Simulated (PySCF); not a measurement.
Delta-SCF ions had no search for a lower state. Excitations are Tamm–Dancoff values on a coarser integration grid. The basis has no diffuse functions, so Rydberg states are missing or too high.

Cartesian coordinates (Å):
```xyz
16

F      2.2414     1.5788    -0.6193
C      1.5188     0.9843     0.3810
F      1.5571     1.8312     1.4570
C      2.0803    -0.4028     0.7347
C      1.1234    -1.3446     0.5337
C     -0.0932    -0.6692     0.0506
C      0.0932     0.6692    -0.0506
C     -1.1234     1.3446    -0.5337
C     -2.0803     0.4028    -0.7347
C     -1.5188    -0.9843    -0.3810
F     -1.5571    -1.8312    -1.4570
F     -2.2414    -1.5788     0.6193
H      3.1092    -0.5398     1.0905
H      1.2255    -2.4252     0.6987
H     -1.2255     2.4252    -0.6987
H     -3.1092     0.5398    -1.0905
```
Charge 0, spin multiplicity 1.

Task: Estimate the total energy, vertical ionisation energy (Delta-SCF), HOMO–LUMO gap, adiabatic ionisation energy (no zero-point term), S1–T1 gap (TDA), S1 excitation (TDA), S1 oscillator strength and HOMO that PBE-D3(BJ)/def2-TZVP // PBE-D3(BJ)/def2-SVP run with PySCF returns for this input.

Result: 
- total energy: -706.0976 Ha
- vertical ionisation energy (Delta-SCF): 8.30 eV
- HOMO–LUMO gap: 1.90 eV
- adiabatic ionisation energy (no zero-point term): 8.18 eV
- S1–T1 gap (TDA): 1.57 eV
- S1 excitation (TDA): 2.97 eV
- S1 oscillator strength: 0.130
- HOMO: -5.61 eV
